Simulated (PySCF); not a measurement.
Isomers of C4H6F2O2, one conformer each; single-point electronic energies without zero-point terms and without any empirical dispersion term.

All values: CAM-B3LYP/def2-SVPD (PySCF, non-relativistic), each on one gas-phase PBE0-D3(BJ)/def2-SVP geometry that isn't relaxed in the solvent. The solvent is an IEF-PCM continuum (cavity from Bondi-type radii × 1.2). The model holds no explicit solvent molecules, cavitation or dispersion.

```csv
isomer,"relative energy, gas (kJ/mol)",dipole (D)
`F[C@@H]1C[C@H](F)OCO1`,0.0,2.22
`C[C@@]1(OC(F)F)CO1`,89.4,2.83
```

**Question.** How do the relative energies look in methanol (ε = 32.61)?

**Answer.** 
```json
{"isomer": "`F[C@@H]1C[C@H](F)OCO1`", "relative energy, solvent (kJ/mol)": "0.0", "E(solvent) − E(gas) (kJ/mol)": "-28.8", "dipole in solvent (D)": "2.90"}
{"isomer": "`C[C@@]1(OC(F)F)CO1`", "relative energy, solvent (kJ/mol)": "95.3", "E(solvent) − E(gas) (kJ/mol)": "-23.0", "dipole in solvent (D)": "3.44"}
```

The order is unchanged. Conformers: `[F:1][C@@H:2]1[CH2:3][C@H:4]([F:5])[O:6][CH2:7][O:8]1` with F1–C2–C3–C4 -76°, C2–C3–C4–F5 76°, C3–C4–O6–C7 53°, C4–O6–C7–O8 -60°; `[CH3:1][C@@:2]1([O:3][CH:4]([F:5])[F:6])[CH2:7][O:8]1` with C1–C2–O3–C4 -82°, C2–O3–C4–F5 -161°. `F[C@@H]1C[C@H](F)OCO1` gains most from the continuum, while `C[C@@]1(OC(F)F)CO1` has the largest gas-phase dipole. The gains span 5.8 kJ/mol, the gas-phase energies 89.4 kJ/mol.

Time and hardware: 4 timed runs behind this (TDDFT CAM-B3LYP/def2-SVPD; inputs of 14 atoms) needed 32 to 49 s of wall time each, on one thread of Arm Neoverse V2 (where recorded). Some hosts were shared with other jobs, which can slow a run.
